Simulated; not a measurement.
The numbers below are computed, except where a source is named.
Correlation energies from several functionals, in hartree. Species: Ca+ [Ar] 4s1; Si7+ [He] 2s2 2p3; Rb [Kr] 5s1; Fr [Rn] 7s1; Re2+ [Xe] 4f14 5d5. Level of theory: non-relativistic Kohn-Sham, r2SCAN, spin-polarised, spherical densities, point nucleus; meta-GGA in the generalised Kohn-Sham scheme (a radial shooting solver on a logarithmic mesh with Libxc functionals). Every spin shell is full or empty, so the densities are truly spherical. Functionals are evaluated on that one density, not self-consistently.

\begin{tabular}{lrrrrr}
functional & Ca+ & Si7+ & Rb & Fr & Re2+ \\ \hline
PW92 & -1.5359 & -0.58257 & -3.3448 & -9.0772 & -7.5897 \\
PZ & -1.5330 & -0.57183 & -3.3428 & -9.0878 & -7.5891 \\
Wigner & -0.95779 & -0.28858 & -1.9271 & -4.6658 & -3.8547 \\
PBEsol & -0.87133 & -0.25701 & -2.0558 & -6.0043 & -4.9718 \\
LYP & -0.80358 & -0.24821 & -1.7821 & -4.7025 & -3.9384 \\
P86 & -0.85672 & -0.25366 & -2.0503 & -6.0379 & -4.9822 \\
AM05 & -1.3978 & -0.52188 & -3.0925 & -8.5635 & -7.1485 \\
OP (B88) & -0.77442 & -0.25329 & -1.7201 & -4.6123 & -3.8551 \\
TPSS & -0.75281 & -0.21628 & -1.8021 & -5.3660 & -4.4331 \\
revTPSS & -0.76954 & -0.22229 & -1.8292 & -5.4116 & -4.4693 \\
SCAN & -0.74182 & -0.21438 & -1.7966 & -5.3937 & -4.4740 \\
r2SCAN & -0.74900 & -0.21617 & -1.8112 & -5.4138 & -4.4876 \\
B95 & -0.88759 & -0.27063 & -2.1634 & -6.6735 & -5.4956 \\
\end{tabular}

Time and hardware: 5 timed runs behind this took 0.14 to 0.49 s of wall time each (median 0.33 s), on one thread of Arm Neoverse N1. The hosts were shared, so the times are rough.
